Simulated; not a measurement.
Isomers of CH5B2F, relaxed with PBE0-D4/def2-TZVP; electronic energies, one conformer each and not always the lowest. Functionals use def2-TZVPP; CBS adds triple-zeta CCSD(T) − MP2 to the MP2 limit of def2-TZVPP and def2-QZVPP.

Order them by energy at frozen-core CCSD(T)/CBS, lowest first. (Estimate.)
A. `CBBF`
B. `BCBF`
C. `BB(C)F`

B (0.0 kcal/mol), C (10.0 kcal/mol), A (11.7 kcal/mol).

How do B3LYP-D4, r2SCAN-D4, HF/CBS(def2), ωB97M-V place them (kcal/mol, against `BCBF`)? (Best estimate.)

Computed: 
```json
{"isomer": "`BB(C)F`", "B3LYP-D4": "9.1", "r2SCAN-D4": "9.7", "HF/CBS(def2)": "9.2", "ωB97M-V": "10.3"}
{"isomer": "`CBBF`", "B3LYP-D4": "10.7", "r2SCAN-D4": "11.5", "HF/CBS(def2)": "11.4", "ωB97M-V": "12.1"}
```

B3LYP here is the variant with VWN-RPA as its local correlation; programs differ in this.

Wall times of runs on species here: PBE0-D4/def2-TZVP vibrational analysis (3 runs), 72 to 83 s each. They ran on 2 threads of AMD EPYC 7B13 or Arm Neoverse V2. Shared hosts; development build.
